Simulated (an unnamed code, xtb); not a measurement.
# Relative energy of two structures of CH3GeN−

Structure I is a doublet given by its coordinates and structure II is a doublet given by its coordinates. Both are isolated ions in the gas phase, relaxed with B3LYP-D3(BJ)/def2-SVPD.

I (Å):

| atom | x (Å) | y (Å) | z (Å) |
| --- | --- | --- | --- |
| C | 0.0072 | -1.4515 | 1.4069 |
| Ge | -1.3424 | 0.0586 | 0.4956 |
| N | 0.2598 | -2.3198 | 2.1553 |
| H | -0.3630 | 1.2704 | 0.6791 |
| H | -2.7837 | 0.8909 | 0.2923 |
| H | -1.0782 | -0.3750 | -0.9888 |

Close contacts (Å): C1–Ge2 2.22, C1–N3 1.17, Ge2–H4 1.57, Ge2–H5 1.68, Ge2–H6 1.57.

II (Å):

```xyz
6

C    -0.8955   -0.3845    0.9346
Ge   -0.1171    0.5655   -0.6398
N    -0.7112   -0.0194    2.1732
H    -1.2023   -0.6489    2.8196
H    -1.5266   -1.2833    0.7351
H    -0.8029   -0.4833   -1.6869
```

Close contacts (Å): C1–Ge2 2.00, C1–N3 1.30, C1–H5 1.12, Ge2–H6 1.63, N3–H4 1.03.

Quicker runs give these differences E(II) − E(I): GFN2-xTB −3.85 kcal/mol; HF/STO-3G +16.29 kcal/mol (at GFN2-xTB geometries); r2SCAN-D4/def2-SVPD −2.03 kcal/mol (at GFN2-xTB geometries).

**Question.** Estimate E(II) − E(I) at the level CCSD(T)/def2-SVPD.

**Answer.** Calculated at CCSD(T)/def2-SVPD: E(II) − E(I) = +1.17 kcal/mol, so structure I lies lower.

The same difference at several levels:

```csv
level,geometry,E(II) − E(I) (kcal/mol),departure from the last row (kcal/mol),"job, with rough time for the two"
GFN2-xTB,GFN2-xTB,−3.85,−5.03,optimisation
HF/STO-3G,GFN2-xTB,+16.29,+15.11,"single point, 1 s"
r2SCAN-D4/def2-SVPD,GFN2-xTB,−2.03,−3.21,"single point, 6.9 s"
B3LYP-D3(BJ)/def2-SVPD,B3LYP-D3(BJ)/def2-SVPD,−3.46,−4.64,"optimisation, 76 s"
HF/def2-SVPD,B3LYP-D3(BJ)/def2-SVPD,−0.52,−1.69,part of the CCSD(T) run
MP2/def2-SVPD,B3LYP-D3(BJ)/def2-SVPD,+6.97,+5.79,part of the CCSD(T) run
CCSD(T)/def2-SVPD,B3LYP-D3(BJ)/def2-SVPD,+1.17,,"single point, 52 s"
```

GFN2-xTB, r2SCAN-D4/def2-SVPD, B3LYP-D3(BJ)/def2-SVPD, HF/def2-SVPD put the two in the other order. The largest departure from CCSD(T)/def2-SVPD is that of HF/STO-3G, 15.11 kcal/mol.

With harmonic frequencies from B3LYP-D3(BJ)/def2-SVPD (ideal gas, rigid rotor, one conformer each, 200 K, 1 atm): on the last row, ΔE + ΔZPE = +6.54, ΔH = +6.17, ΔG = +6.84 kcal/mol.

Open shells are spin-unrestricted, with notable spin contamination under HF/STO-3G, HF/def2-SVPD, MP2/def2-SVPD, CCSD(T)/def2-SVPD. The correlated steps freeze 11 core orbitals; the filled d shell of Ge is correlated, in a basis made for valence electrons. Programs: unnamed code, xtb 6.7.1; the last row on 2 threads of Intel(R) Xeon(R) Platinum 8259CL CPU @ 2.50GHz (Skylake/Cascade Lake) on a shared host.
